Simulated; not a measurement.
Relaxation of a periodic cell of 20 atoms, B9CN9O (surface hBN monolayer, adsorbate CO), to a largest force component of 0.03 eV/Å in at most 60 steps.

Theory: DFT PBEsol, scalar-relativistic, plane waves, PAW. Settings: cutoff 420 eV, k mesh 2x2x1, gaussian smearing 0.02 eV, no spin polarisation.

```xyz
20
Lattice="7.5300 0.0000 0.0000 -3.7650 6.5212 0.0000 0.0000 0.0000 12.0000" Properties=species:S:1:pos:R:3
B 0.000 0.000 1.000
N 1.255 0.725 1.000
B -1.255 2.174 1.000
N 0.000 2.898 1.000
B -2.510 4.347 1.000
N -1.255 5.072 1.000
B 2.510 0.000 1.000
N 3.765 0.725 1.000
B 1.255 2.174 1.000
N 2.510 2.898 1.000
B 0.000 4.347 1.000
N 1.255 5.072 1.000
B 5.020 0.000 1.000
N 6.275 0.725 1.000
B 3.765 2.174 1.000
N 5.020 2.898 1.000
B 2.510 4.347 1.000
N 3.765 5.072 1.000
C 4.954 2.168 2.310
O 4.954 2.168 3.470
```

Question: Where does it end, and by what steps?

Answer: The forces met the threshold. The force dipped under the threshold on the way, but the program's further checks kept it going. Limits of this set-up: slab without dipole correction, no dispersion correction for a molecule that may bind weakly. After 20 steps the energy has fallen by 5.792 eV; C19 moved furthest, 1.90 Å. Parted: B15–C19, N16–C19.

```json
{"step": "0", "energy less start (eV)": "0.0000", "largest force component (eV/Å)": "4.548", "accepted": "yes"}
{"step": "1", "energy less start (eV)": "-1.4120", "largest force component (eV/Å)": "5.039", "accepted": "yes"}
{"step": "2", "energy less start (eV)": "-2.8728", "largest force component (eV/Å)": "8.021", "accepted": "yes"}
{"step": "3", "energy less start (eV)": "-3.7596", "largest force component (eV/Å)": "7.593", "accepted": "yes"}
{"step": "4", "energy less start (eV)": "-4.6087", "largest force component (eV/Å)": "5.411", "accepted": "yes"}
{"step": "5", "energy less start (eV)": "-5.1878", "largest force component (eV/Å)": "1.869", "accepted": "yes"}
{"step": "6", "energy less start (eV)": "-5.3989", "largest force component (eV/Å)": "1.160", "accepted": "yes"}
{"step": "7", "energy less start (eV)": "-5.6004", "largest force component (eV/Å)": "1.020", "accepted": "yes"}
{"step": "8", "energy less start (eV)": "-5.6746", "largest force component (eV/Å)": "1.614", "accepted": "yes"}
{"step": "9", "energy less start (eV)": "-5.7425", "largest force component (eV/Å)": "0.437", "accepted": "yes"}
{"step": "10", "energy less start (eV)": "-5.7804", "largest force component (eV/Å)": "0.166", "accepted": "yes"}
{"step": "11", "energy less start (eV)": "-5.7847", "largest force component (eV/Å)": "0.073", "accepted": "yes"}
{"step": "12", "energy less start (eV)": "-5.7809", "largest force component (eV/Å)": "0.867", "accepted": "no"}
{"step": "13", "energy less start (eV)": "-5.7893", "largest force component (eV/Å)": "0.029", "accepted": "yes"}
{"step": "14", "energy less start (eV)": "-5.7908", "largest force component (eV/Å)": "0.019", "accepted": "yes"}
{"step": "15", "energy less start (eV)": "-5.7911", "largest force component (eV/Å)": "0.042", "accepted": "yes"}
{"step": "16", "energy less start (eV)": "-5.7913", "largest force component (eV/Å)": "0.040", "accepted": "yes"}
{"step": "17", "energy less start (eV)": "-5.7914", "largest force component (eV/Å)": "0.040", "accepted": "yes"}
{"step": "18", "energy less start (eV)": "-5.7914", "largest force component (eV/Å)": "0.084", "accepted": "yes"}
{"step": "19", "energy less start (eV)": "-5.7915", "largest force component (eV/Å)": "0.041", "accepted": "yes"}
{"step": "20", "energy less start (eV)": "-5.7916", "largest force component (eV/Å)": "0.003", "accepted": "yes"}
```

```xyz
20
Lattice="7.5300 0.0000 0.0000 -3.7650 6.5212 0.0000 0.0000 0.0000 12.0000" Properties=species:S:1:pos:R:3
B 0.017 -0.050 0.830
N 1.272 0.675 0.828
B -1.237 2.124 0.828
N 0.017 2.848 0.829
B -2.493 4.298 0.828
N -1.238 5.022 0.827
B 2.527 -0.050 0.827
N 3.782 0.674 0.822
B 1.273 2.124 0.829
N 2.527 2.848 0.828
B 0.017 4.298 0.828
N 1.272 5.022 0.828
B 5.036 -0.050 0.827
N 6.292 0.675 0.830
B 3.782 2.123 0.830
N 5.037 2.849 0.829
B 2.527 4.297 0.829
N 3.782 5.022 0.830
C 4.434 2.313 4.128
O 5.166 2.922 4.743
```

Run time: 2.3 min on 1 thread of Arm Neoverse V2 (shared host), peak memory 0.7 GiB.
